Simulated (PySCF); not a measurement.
# CH8GeOSi

CH8GeOSi is a small molecule, neutral, singlet. The structure, one conformer, was relaxed in the gas phase by PBE0-D3(BJ)/def2-SVP. No frequency run checks that it is a minimum.

SMILES: [OH][GeH2][CH2][SiH3]

Coordinates in Å:
```
Ge1    -0.925    0.076   -1.217
C2      0.399    0.895   -0.032
Si3     1.256   -0.324    1.111
O4     -2.183   -0.740   -0.248
H5     -1.705    1.132   -2.014
H6     -0.231   -0.939   -2.153
H7      1.152    1.408   -0.654
H8     -0.116    1.665    0.567
H9      2.033   -1.319    0.308
H10     0.241   -1.079    1.912
H11     2.189    0.357    2.061
H12    -1.830   -1.455    0.292
```

Shieldings: GIAO PBE0/pcSseg-2. Shifts are against computed references at the same level: C TMS (σ 184.1 ppm), H TMS (σ 31.24 ppm), Si TMS (σ 341.3 ppm). Core levels by delta-SCF with SCAN, pcX-2 on the ionised atom and pcseg-1 elsewhere, spin-free X2C (2p3/2 is the spin-free 2p value less a third of a first-order spin-orbit splitting); from the vacuum level, for chosen atoms.

Q: Give the NMR and core-level values of the distinct atoms.

A: 
| atoms | bonded to | σ (ppm) | δ (ppm) | core level (eV) |
| --- | --- | --- | --- | --- |
| Ge1 | 1 C + 1 O + 2 H | 1341.8 | - | - |
| C2 | 1 Ge + 1 Si + 2 H | 189.9 | -5.8 | 1s 290.12 |
| Si3 | 1 C + 3 H | 412.6 | -71.3 | 2p3/2 106.81 |
| O4 | 1 Ge + 1 H | 320.4 | - | 1s 537.86 |
| H5 | 1 Ge | 26.07 | 5.17 | - |
| H6 | 1 Ge | 26.01 | 5.24 | - |
| H7 | 1 C | 31.38 | -0.13 | - |
| H8 | 1 C | 30.82 | 0.42 | - |
| H9 H10 H11 | 1 Si | 27.20 | 4.05 | - |
| H12 | 1 O | 31.22 | 0.03 | - |

Values are those of this one static structure, with the three H of a rotating XH3 group averaged; atoms that internal rotation interchanges would show their mean in an NMR spectrum.

Q: By CAM-B3LYP/def2-SVPD (TDDFT singlets, Tamm-Dancoff triplets, ionisation by delta-SCF), where does absorption start, and what does vertical ionisation take?

A: The lowest singlet lies at 6.90 eV (f 0.006), the strongest of the first 6 at 8.17 eV (f 0.149), the lowest triplet at 6.52 eV; vertical ionisation takes 10.46 eV.

Shieldings and excitations lack spin-orbit coupling, which matters at and next to atoms heavier than Zn.

The 3 runs behind this took 100 s in all, one thread each of Intel Xeon 6975P-C on a shared host, launched as `OMP_NUM_THREADS=1 python cluster_run.py task.json out`.
